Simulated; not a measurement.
Results of a calculation; reference values are marked as such.
Isoelectronic series with 68 electrons, each ion in its NIST ground configuration. Level of theory: scalar-relativistic Kohn-Sham, PBEsol, spin-polarised, spherical densities, point nucleus; open shells are filled with parallel spins first (spin-orbit coupling, left out, can overturn this in heavy ions) (a radial shooting solver on a logarithmic mesh with Libxc functionals). Total energies (hartree) and orbital eigenvalues (eV) (* marks an orbital that is empty in some or all of the ions):

| ion | configuration | E (hartree) | 4f down | 6s down* |
|---|---|---|---|---|
| Er | [Xe] 4f12 6s2 | -13082.2077 | -2.3953 | -3.8271 |
| Ta5+ | [Xe] 4f14 | -15595.1440 | -82.3880 | -46.7412 |
| Pt10+ | [Xe] 4f14 | -18382.2238 | -238.8157 | -121.9961 |
| Bi15+ | [Xe] 4f14 | -21454.3594 | -445.8730 | -222.3946 |
| Ra20+ | [Xe] 4f14 | -24827.1183 | -699.5331 | -347.2231 |
| Np25+ | [Xe] 4f14 | -28520.3435 | -998.0061 | -496.7459 |
| Cf30+ | [Xe] 4f14 | -32559.3920 | -1340.320 | -671.7985 |
| Lr35+ | [Xe] 4f14 | -36977.3593 | -1725.873 | -873.7258 |

4f down drops below 6s down between Er and Ta5+.

Timing: 8 timed runs behind this took 0.38 to 5.8 s of wall time each (median 0.4 s), on one thread of Arm Neoverse N1. The hosts were shared with other jobs, which can slow a run.
